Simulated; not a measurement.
C₂H₆FGa⁺, that is GaMe2F with one electron fewer. Charge 1, multiplicity 2. Geometry B3LYP-D4/def2-SVP, that of the neutral singlet; atoms count from 1.

Cartesian coordinates in Å:
```
Ga 0.286 -0.439 0.106
C -0.354 -0.361 -1.753
H 0.127 0.475 -2.287
H -1.443 -0.196 -1.791
H -0.112 -1.299 -2.274
C 0.098 0.756 1.658
H -0.950 0.773 1.998
H 0.382 1.789 1.402
H 0.731 0.401 2.484
F 1.235 -1.900 0.458
```

**Question.** Estimate the Mulliken populations from the PBE0/def2-TZVP orbitals of the program.

**Answer.** 
| atom | charge (e) | spin (α − β) |
| --- | --- | --- |
| Ga1 | 0.75 | 0.09 |
| C2 | -0.42 | 0.40 |
| H3 | 0.22 | 0.00 |
| H4 | 0.22 | 0.00 |
| H5 | 0.24 | 0.01 |
| C6 | -0.42 | 0.39 |
| H7 | 0.22 | 0.00 |
| H8 | 0.22 | 0.00 |
| H9 | 0.24 | 0.01 |
| F10 | -0.27 | 0.10 |
Mulliken values depend strongly on the basis.

**Question.** Where does the spin sit?

**Answer.** Summed by element: Ga 0.09, C 0.79, H 0.02, F 0.10, of 1 unpaired in all. Largest on single atoms: C2 0.40, C6 0.39, F10 0.10.

**Question.** And the Mayer bond orders between heavy atoms (over 0.3)?

**Answer.** Ga1–C2 0.84 (1.97 Å); Ga1–C6 0.84 (1.97 Å); Ga1–F10 1.06 (1.78 Å).
